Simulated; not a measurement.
Pb, 82 electrons, occupied as [Xe] 4f14 5d10 6s1.5 6p2 6d0.5 (fractional occupations, a model configuration). Method: Dirac Kohn-Sham, PBEsol, spin-unpolarised, spherical densities, finite nucleus; open shells are shared between the two j in proportion to 2j + 1; Fermi nuclear charge, rms radius 5.5012 fm; computed with a radial shooting solver on a logarithmic mesh with Libxc functionals.

Spin-orbit splittings of the eigenvalues, e(l+1/2) - e(l-1/2), with zeta = 2 splitting/(2l+1) and mean radii in bohr:

| shell | occ. | splitting (eV) | zeta (eV) | <r> j=l-1/2 | <r> j=l+1/2 |
|---|---|---|---|---|---|
| 2p | 6 | 2188 | 1459 | 0.05489 | 0.06380 |
| 3p | 6 | 488.1 | 325.4 | 0.1645 | 0.1807 |
| 3d | 10 | 103.9 | 41.57 | 0.1570 | 0.1619 |
| 4p | 6 | 119.6 | 79.72 | 0.3854 | 0.4200 |
| 4d | 10 | 22.32 | 8.930 | 0.4247 | 0.4358 |
| 4f | 14 | 5.032 | 1.438 | 0.4508 | 0.4572 |
| 5p | 6 | 22.42 | 14.95 | 0.9125 | 1.005 |
| 5d | 10 | 2.605 | 1.042 | 1.274 | 1.322 |
| 6p | 2 | 1.739 | 1.159 | 2.837 | 3.234 |
| 6d | 0.5 | 0.006106 | 0.002442 | 13.30 | 13.51 |

Cost: the run behind this took 0.2 s of wall time on one thread (processor not recorded).
